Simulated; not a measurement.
Reactions of `C[CH2][Al]([SiH3])[Cl]`.

Calculated with an electronic-structure code (gas phase, PBE0-D4/def2-TZVP geometries, no zero-point term in ΔE). CCSD(T)/CBS is the MP2 limit (def2-TZVPP, def2-QZVPP) plus CCSD(T) − MP2 in def2-TZVPP, frozen cores. This one scheme is used for every species. For Br, Se outer-core shells are correlated without core-valence functions, which leaves a few kJ/mol of doubt a bond. Scalar relativity is left out up to krypton. Each species was taken in one conformer, which may not be the lowest. Close contacts that the SMILES don't draw, and that count in the energies: H···Al 1.93 Å in `F[SiH]1[AlH][SiH2]1`.

```csv
reaction,MP2/CBS(def2) (kJ/mol)
`C[CH2][Al]([SiH3])[Cl]` + `[AlH2][Br]` → `C[CH2][Al]([Cl])[Br]` + `[AlH2][SiH3]`,5
`C[CH2][Al]([SiH3])[Cl]` + `CC#CO` → `CC#C[SiH3]` + `C[CH2][Al]([OH])[Cl]`,-303
`C[CH2][Al]([SiH3])[Cl]` + H₂Se → `[SiH3][AlH][Cl]` + `CC[SeH]`,34
`C[CH2][Al]([SiH3])[Cl]` + CH₄ → `[CH3][Al]([SiH3])[Cl]` + `CC`,-7
`C[CH2][Al]([SiH3])[Cl]` + `C=NCO` → `C=NC[SiH3]` + `C[CH2][Al]([OH])[Cl]`,-217
`C[CH2][Al]([SiH3])[Cl]` + `F[SiH]1[AlH][SiH2]1` → `[F][Al]([SiH3])[Cl]` + `CC[SiH]1[AlH][SiH2]1`,-63
`C[CH2][Al]([SiH3])[Cl]` + `C[O][Al]([Cl])[Cl]` → `[CH3][Al]([SiH3])[Cl]` + `CC[O][Al]([Cl])[Cl]`,-30
`C[CH2][Al]([SiH3])[Cl]` + `N[SiH](O)Br` → `CO[SiH](N)Br` + `[CH3][Al]([SiH3])[Cl]`,45
```

(1) Give the CCSD(T)/CBS values in the same order. (Estimate.)

Largest T1 diagnostic: 0.016, for `F[SiH]1[AlH][SiH2]1`.

Answers

(1) Computed: 5, -286, 36, -7, -199, -62, -30, 40 kJ/mol.

Wall times of runs on species here (3 to 14 atoms): PBE0-D4/def2-TZVPP single point (22 runs), 0.25 to 8 s each; PBE0-D4/def2-TZVP vibrational analysis (20 runs), 1.7 s to 6 min each. They ran on 2 to 4 threads of various AMD EPYC, Arm Neoverse and Intel Xeon processors (where recorded). Some hosts were shared, and the program was a development build.
